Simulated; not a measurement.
The numbers below are computed, except where a source is named.
Correlation energies from several functionals, in hartree. Species: Am [Rn] 5f7 7s2; Pu92+ [He]; Mc [Rn] 5f14 6d10 7s2 7p3; He+ 1s1. Level of theory: non-relativistic Kohn-Sham, LDA (Slater exchange, Perdew-Wang correlation), spin-polarised, spherical densities, point nucleus (a radial shooting solver on a logarithmic mesh with Libxc functionals). Every spin shell is full or empty, so the densities are truly spherical. Functionals are evaluated on that one density, not self-consistently.

functional       Am      Pu92+       Mc        He+
PW92        -10.017   -0.33539  -12.518  -0.029195
PZ          -10.021   -0.33739  -12.535  -0.029318
Wigner      -5.0438   -0.11245  -6.1793          0
Chachiyo    -9.9057   -0.33500  -12.395  -0.028974
P86         -6.7017   -0.31711  -8.5151  0.0022520
AM05        -9.4712   -0.29204  -11.885  -0.025502
OP (B88)    -5.0648  -0.084161  -6.3068          0
TPSS        -5.9690  -0.049196  -7.6093          0
Tao-Mo      -5.8548  -0.033568  -7.4842          0

Cost: 4 timed runs behind this took 0.05 to 0.33 s of wall time each, on one thread (processor not recorded).
